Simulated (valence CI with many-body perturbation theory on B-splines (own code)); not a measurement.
Level structure of Fm LXX

Calculated by valence CI with perturbative core correlation (CI+MBPT): three valence electrons over a frozen Dirac-Fock core [Ar] 3d10, a basis of 11 s, 11 p, 9 d, 7 f, 5 g, 2 h, 1 i functions for each j, with the one-electron correlation potential Σ1, the two-electron term Σ2, the three-electron term Σ3, Breit, model QED; selected CI, second order for the rest (own B-spline code, finite nucleus).

The last digits are not significant, and no measured levels were compared; by estimate large intervals hold to a few tenths of a per cent, small ones and those within an open d or f shell to about a per cent.

Levels 46 to 71 of 71, with energies above the lowest level, (4s^2 4p1/2) J=1/2. "Leading %" is the weight of the configuration and term that name the level; weights of strongly mixed levels are sums over their largest components and can fall short. In the jj column 3d3/2^4 stands for four electrons in 3d with j = 3/2. Lifetimes count E1, E2, E3, M1 and M2 decay at the calculated energies, and are blank where another channel may lead or the interval is too uncertain; long ones can be off by a factor of two.

| No. | Configuration | Term | J | E (eV) | Leading % | Lifetime | g | Leading jj |
| --- | --- | --- | --- | --- | --- | --- | --- | --- |
| 46 | 4p2 4f | 2F° | 7/2 | 1499.9 | 37 | 1.45 ps | 1.134 | 4p1/2^2 4f7/2 (99 %) |
| 47 | 4s 4p 4d | 2D° | 5/2 | 1511.1 | 45 | 378 fs | 1.351 | 4s 4p3/2 4d5/2 (99 %) |
| 48 | 4s 4p 4d | 2F° | 7/2 | 1518.8 | 54 | 430 fs | 1.243 | 4s 4p3/2 4d5/2 (98 %) |
| 49 | 4s 4p 4d | 2D° | 3/2 | 1520.9 | 44 | 409 fs | 1.129 | 4s 4p3/2 4d5/2 (96 %) |
| 50 | 4s 4p 4d | 2F° | 7/2 | 1531.0 | 64 | 104 fs | 1.218 | 4s 4p3/2 4d5/2 (99 %) |
| 51 | 4s 4p 4d | 2P° | 1/2 | 1537.7 | 83 | 502 fs | 0.735 | 4s 4p3/2 4d5/2 (98 %) |
| 52 | 4s 4p 4d | 2P° | 3/2 | 1543.7 | 73 | 98.1 fs | 1.305 | 4s 4p3/2 4d5/2 (99 %) |
| 53 | 4s 4p 4d | 2D° | 5/2 | 1548.5 | 61 | 93.7 fs | 1.113 | 4s 4p3/2 4d5/2 (98 %) |
| 54 | 4p2 4d | 2F | 5/2 | 1580.8 | 49 | 188 fs | 0.951 | 4p1/2 4p3/2 4d3/2 (97 %) |
| 55 | 4p2 4d | 4F | 3/2 | 1584.4 | 41 | 136 fs | 0.897 | 4p1/2 4p3/2 4d3/2 (99 %) |
| 56 | 4p2 4d | 4D | 1/2 | 1585.0 | 81 | 135 fs | 0.170 | 4p1/2 4p3/2 4d3/2 (100 %) |
| 57 | 4p2 4d | 2G | 7/2 | 1591.4 | 55 | 140 fs | 1.013 | 4p1/2 4p3/2 4d3/2 (98 %) |
| 58 | 4p2 4d | 2D | 3/2 | 1610.6 | 41 | 55.4 fs | 1.156 | 4p1/2 4p3/2 4d3/2 (96 %) |
| 59 | 4p2 4d | 2D | 5/2 | 1612.2 | 36 | 58.9 fs | 1.141 | 4p1/2 4p3/2 4d3/2 (95 %) |
| 60 | 4p2 4d | 2P | 1/2 | 1613.3 | 37 | 63.0 fs | 1.695 | 4p1/2 4p3/2 4d3/2 (95 %) |
| 61 | 4s 4d2 | 4F | 3/2 | 1669.3 | 74 | 50.2 fs | 0.520 | 4s 4d3/2^2 (96 %) |
| 62 | 4s 4d2 | 4F | 5/2 | 1679.5 | 40 | 44.9 fs | 1.052 | 4s 4d3/2^2 (92 %) |
| 63 | 4p2 4d | 4D | 7/2 | 1682.0 | 49 | 146 fs | 1.303 | 4p1/2 4p3/2 4d5/2 (99 %) |
| 64 | 4p2 4d | 2G | 9/2 | 1686.9 | 62 | 228 fs | 1.173 | 4p1/2 4p3/2 4d5/2 (95 %) |
| 65 | 4s 4d2 | 4P | 1/2 | 1689.8 | 52 | 46.5 fs | 2.154 | 4s 4d3/2^2 (94 %) |
| 66 | 4p2 4d | 2P | 3/2 | 1691.9 | 50 | 146 fs | 1.327 | 4p1/2 4p3/2 4d5/2 (98 %) |
| 67 | 4p2 4d | 2D | 5/2 | 1694.0 | 39 | 145 fs | 1.104 | 4p1/2 4p3/2 4d5/2 (94 %) |
| 68 | 4p2 4d | 4P | 5/2 | 1707.6 | 43 | 122 fs | 1.282 | 4p1/2 4p3/2 4d5/2 (97 %) |
| 69 | 4p2 4d | 2F | 7/2 | 1708.1 | 63 | 158 fs | 1.128 | 4p1/2 4p3/2 4d5/2 (93 %) |
| 70 | 4p2 4d | 2D | 3/2 | 1713.9 | 60 | 140 fs | 0.926 | 4p1/2 4p3/2 4d5/2 (95 %) |
| 71 | 4p2 4d | 2P | 1/2 | 1714.2 | 53 | 171 fs | 1.210 | 4p1/2 4p3/2 4d5/2 (95 %) |

Timing: the calculation behind this took 2 min on one thread of Arm Neoverse V1. The host was shared with other jobs.
